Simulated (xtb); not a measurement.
Input for xtb:
```
$ xtb mol.xyz --gfn 1 --chrg 2 --uhf 1 --json

# file mol.xyz
11

C     -1.20625571     0.30686346     0.01768822
C     -0.47037511     1.40125300     0.00954867
C      0.89466640     1.01448359    -0.01054969
C      1.25177523    -0.31844333    -0.01835571
C      0.30117292    -1.31869719    -0.00698579
C     -1.08274824    -1.00614870     0.01322593
H     -0.76997613     2.43505510     0.01592288
H      1.62193312     1.81476787    -0.01917587
H      2.30089124    -0.58533149    -0.03373968
H      0.55764352    -2.36923774    -0.01278488
H     -1.83990468    -1.77111870     0.02234774
```

**Question.** What does this run give for the total energy, partial charges in atom order?

**Answer.** 
```yaml
total_energy: -13.9896 Eh
partial_charges_in_atom_order: C1 0.28, C2 0.15, C3 0.15, C4 0.06, C5 0.15, C6 0.15, H7 0.23, H8 0.20, H9 0.20, H10 0.20, H11 0.23
```
